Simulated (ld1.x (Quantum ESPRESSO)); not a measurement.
**B: RRKJ pseudisation with PW91, non-relativistic reference atom.**

The input file (ld1.x (Quantum ESPRESSO) 7.5):

```
&input
   title='B', zed=5., rel=0, dft='PW91', iswitch=3,
   config='[He] 2s2 2p1 3d-2',
   nld=3, rlderiv=3.75, eminld=-3.0, emaxld=5.0, deld=0.02
 /
 &inputp
   pseudotype=2, tm=.false., lloc=2,
   nlcc=.true., rcore=1.60,
   file_pseudopw='B.UPF', file_wfcaegen='ae.wfc', file_wfcncgen='nc.wfc', file_beta='beta', file_chi='chi'
 /
3
2S  1  0   2.00   0.00  1.70  1.70  0.0
2P  2  1   1.00   0.00  3.45  3.45  0.0
3D  3  2  -2.00   0.45  2.65  2.65  0.0
 &test
   configts(1)='2s2 2p1'
 /
```

Command:

```bash
ld1.x < B.in > B.out
```

The program printed (shortened: banner, matrices, multipoles, cross overlaps and the repeated all-electron block are left out):

```
Program LD1 v.7.5
     --------------------------- All-electron run ----------------------------

     B

     atomic number is  5.00
     dft =PW91   lsd =0 sic =0 latt =0  beta=0.20 tr2=1.0E-14
     Exchange-correlation= PW91
                           (   1   4   2   2   0   0   0)
     mesh =1059 r(mesh) = 101.04461 a.u. xmin = -7.00 dx = 0.01250
     1 Ry =  13.60569312 eV

     n l     nl                  e(Ry)          e(Ha)          e(eV)
     1 0     1S 1( 2.00)       -13.2908        -6.6454      -180.8303
     2 0     2S 1( 2.00)        -0.6969        -0.3485        -9.4825
     2 1     2P 1( 1.00)        -0.2686        -0.1343        -3.6542

     final scf error:  1.7E-15 reached in  34 iterations

     Etot =     -49.240232 Ry,     -24.620116 Ha,    -669.947485 eV

     Ekin =      49.037726 Ry,      24.518863 Ha,     667.192258 eV
     Encl =    -113.761715 Ry,     -56.880857 Ha,   -1547.806983 eV
     Eh   =      23.131502 Ry,      11.565751 Ha,     314.720119 eV
     Exc  =      -7.647746 Ry,      -3.823873 Ha,    -104.052879 eV

     normalization and overlap integrals

     s(1S/1S) =  1.000000  <r> =   0.3294  <r2> =    0.1474  r(max) =   0.2103
     s(2S/2S) =  1.000000  <r> =   1.9503  <r2> =    4.5927  r(max) =   1.5152
     s(2P/2P) =  1.000000  <r> =   2.3056  <r2> =    6.9366  r(max) =   1.5731

     ------------------------ End of All-electron run ------------------------

     --------------------- Generating NC pseudopotential ---------------------

      Generating local pot.: lloc=2, matching radius rcloc =   2.6500

      Computing core charge for nlcc:

       r > 1.61 : true rho core
       r < 1.61 : rho core = a sin(br)/r    a=   0.00  b=   1.79

      Integrated core pseudo-charge :   0.00

      Wfc   2S  rcut= 1.717  Estimated cut-off energy=       42.27 Ry
      This function has    0 nodes for 0 < r <    1.717

      Wfc   2P  rcut= 3.458  Estimated cut-off energy=       15.00 Ry
      This function has    0 nodes for 0 < r <    3.458

     ------------------- End of pseudopotential generation -------------------

     Computing logarithmic derivative in   3.75028
     Message from routine run_pseudo:
     Warning: convergence not achieved
     Computing logarithmic derivative in   3.75028
     Computing the partial wave expansion
     R is outside the sphere for l=    0 j= 0.00
     R is outside the sphere for l=    1 j= 0.00
       no projector for channel:   2

     ---------------------- Testing the pseudopotential ----------------------

     B

     atomic number is  5.00   valence charge is  3.00
     dft =PW91   lsd =0 sic =0 latt =0  beta=0.20 tr2=1.0E-14
     mesh =1059 r(mesh) = 101.04461 xmin = -7.00 dx = 0.01250

     n l     nl             e AE (Ry)        e PS (Ry)    De AE-PS (Ry)
     1 0     2S   1( 2.00)       -0.69695       -0.69695        0.00000
     2 1     2P   1( 1.00)       -0.26858       -0.26858        0.00000

     eps = 3.4E-13  iter =201

     Etot =     -49.240232 Ry,     -24.620116 Ha,    -669.947485 eV
     Etotps =    -5.130137 Ry,      -2.565068 Ha,     -69.799070 eV

     Ekin =       2.296120 Ry,       1.148060 Ha,      31.240300 eV
     Encl =     -10.102287 Ry,      -5.051143 Ha,    -137.448616 eV
     Ehrt =       3.926642 Ry,       1.963321 Ha,      53.424690 eV
     Ecxc =      -1.601088 Ry,      -0.800544 Ha,     -21.783919 eV
     (Ecc =      -0.000501 Ry,      -0.000251 Ha,      -0.006817 eV)
     Epseu=       0.350476 Ry,       0.175238 Ha,       4.768475 eV

     ---------------------- End of pseudopotential test ----------------------
```

Generation and configuration tests took about 3.8 s on one core of a shared server CPU.

Transferability test of the new file with ld1.x, input:

```
&input
   title='B', zed=5., rel=0, dft='PW91', iswitch=2,
   config='[He] 2s2 2p1 3d-2'
 /
 &test
   file_pseudo='B.UPF', nconf=8,
   configts(1)='2s2 2p1',
   configts(2)='2s2 2p0',
   configts(3)='2s1 2p0',
   configts(4)='2s2 2p0.5',
   configts(5)='2s1 2p1',
   configts(6)='2s2 2p1.3',
   configts(7)='2s1 2p2',
   configts(8)='2s0 2p3'
 /
```

```bash
ld1.x < B.test.in > B.test.out
```

Pseudopotential blocks of its output, shortened (energy terms left out; the distinct warnings before each block abridged to one line each):

```
     Warning: convergence not achieved
     ---------------------- Testing the pseudopotential ----------------------

     n l     nl             e AE (Ry)        e PS (Ry)    De AE-PS (Ry)
     1 0     2S   1( 2.00)       -0.69695       -0.69695       -0.00000
     2 1     2P   1( 1.00)       -0.26858       -0.26858       -0.00000

     eps = 5.5E-13  iter =201

     Etot =     -49.240232 Ry,     -24.620116 Ha,    -669.947486 eV
     Etotps =    -5.130137 Ry,      -2.565068 Ha,     -69.799070 eV

     ---------------------- End of pseudopotential test ----------------------

          Warning: convergence not achieved
     ---------------------- Testing the pseudopotential ----------------------

     n l     nl             e AE (Ry)        e PS (Ry)    De AE-PS (Ry)
     1 0     2S   1( 2.00)       -1.43701       -1.41578       -0.02124  !
     2 1     2P   1( 0.00)       -0.98602       -0.94641       -0.03961  !

     eps = 4.0E-13  iter =201

     Etot =     -48.632347 Ry,     -24.316173 Ha,    -661.676787 eV
     Etotps =    -4.536011 Ry,      -2.268005 Ha,     -61.715572 eV
     dEtot_ae =       0.607885 Ry
     dEtot_ps =       0.594126 Ry,   Delta E=       0.013759 Ry

     ---------------------- End of pseudopotential test ----------------------

          Warning: convergence not achieved
     Warning: n=2, l=1 expected 0 nodes, found 1
     ---------------------- Testing the pseudopotential ----------------------

     n l     nl             e AE (Ry)        e PS (Ry)    De AE-PS (Ry)
     1 0     2S   1( 1.00)       -2.31574       -2.28231       -0.03343  !
     2 1     2P   1( 0.00)       -1.87585       -1.77028       -0.10557  !

     eps = 2.0E-12  iter =201

     Etot =     -46.761027 Ry,     -23.380514 Ha,    -636.216189 eV
     Etotps =    -2.691494 Ry,      -1.345747 Ha,     -36.619642 eV
     dEtot_ae =       2.479205 Ry
     dEtot_ps =       2.438643 Ry,   Delta E=       0.040562 Ry

     ---------------------- End of pseudopotential test ----------------------

          Warning: convergence not achieved
     ---------------------- Testing the pseudopotential ----------------------

     n l     nl             e AE (Ry)        e PS (Ry)    De AE-PS (Ry)
     1 0     2S   1( 2.00)       -1.04153       -1.03663       -0.00490
     2 1     2P   1( 0.50)       -0.59824       -0.58750       -0.01073  !

     eps = 1.8E-13  iter =201

     Etot =     -49.026177 Ry,     -24.513088 Ha,    -667.035116 eV
     Etotps =    -4.918166 Ry,      -2.459083 Ha,     -66.915053 eV
     dEtot_ae =       0.214055 Ry
     dEtot_ps =       0.211971 Ry,   Delta E=       0.002084 Ry

     ---------------------- End of pseudopotential test ----------------------

          Warning: convergence not achieved
     ---------------------- Testing the pseudopotential ----------------------

     n l     nl             e AE (Ry)        e PS (Ry)    De AE-PS (Ry)
     1 0     2S   1( 1.00)       -1.44320       -1.45735        0.01416  !
     2 1     2P   1( 1.00)       -0.99304       -0.98520       -0.00784  !

     eps = 1.6E-13  iter =201

     Etot =     -48.181747 Ry,     -24.090874 Ha,    -655.546070 eV
     Etotps =    -4.065178 Ry,      -2.032589 Ha,     -55.309563 eV
     dEtot_ae =       1.058485 Ry
     dEtot_ps =       1.064959 Ry,   Delta E=      -0.006475 Ry

     ---------------------- End of pseudopotential test ----------------------

          Warning: convergence not achieved
     ---------------------- Testing the pseudopotential ----------------------

     n l     nl             e AE (Ry)        e PS (Ry)    De AE-PS (Ry)
     1 0     2S   1( 2.00)       -0.52159       -0.52120       -0.00039
     2 1     2P   1( 1.30)       -0.10463       -0.10559        0.00096

     eps = 2.9E-12  iter =201

     Etot =     -49.295480 Ry,     -24.647740 Ha,    -670.699170 eV
     Etotps =    -5.185600 Ry,      -2.592800 Ha,     -70.553680 eV
     dEtot_ae =      -0.055248 Ry
     dEtot_ps =      -0.055463 Ry,   Delta E=       0.000215 Ry

     ---------------------- End of pseudopotential test ----------------------

          Warning: convergence not achieved
     ---------------------- Testing the pseudopotential ----------------------

     n l     nl             e AE (Ry)        e PS (Ry)    De AE-PS (Ry)
     1 0     2S   1( 1.00)       -0.73160       -0.74347        0.01187  !
     2 1     2P   1( 2.00)       -0.30125       -0.30805        0.00681  !

     eps = 8.8E-13  iter =201

     Etot =     -48.810741 Ry,     -24.405371 Ha,    -664.103968 eV
     Etotps =    -4.698079 Ry,      -2.349040 Ha,     -63.920622 eV
     dEtot_ae =       0.429491 Ry
     dEtot_ps =       0.432058 Ry,   Delta E=      -0.002567 Ry

     ---------------------- End of pseudopotential test ----------------------

          ---------------------- Testing the pseudopotential ----------------------

     n l     nl             e AE (Ry)        e PS (Ry)    De AE-PS (Ry)
     1 0     2S   1( 0.00)       -0.76052       -0.78399        0.02347  !
     2 1     2P   1( 3.00)       -0.32923       -0.34289        0.01366  !

     eps = 1.2E-15  iter = 17

     Etot =     -48.379849 Ry,     -24.189925 Ha,    -658.241383 eV
     Etotps =    -4.259709 Ry,      -2.129855 Ha,     -57.956297 eV
     dEtot_ae =       0.860383 Ry
     dEtot_ps =       0.870428 Ry,   Delta E=      -0.010045 Ry

     ---------------------- End of pseudopotential test ----------------------
```
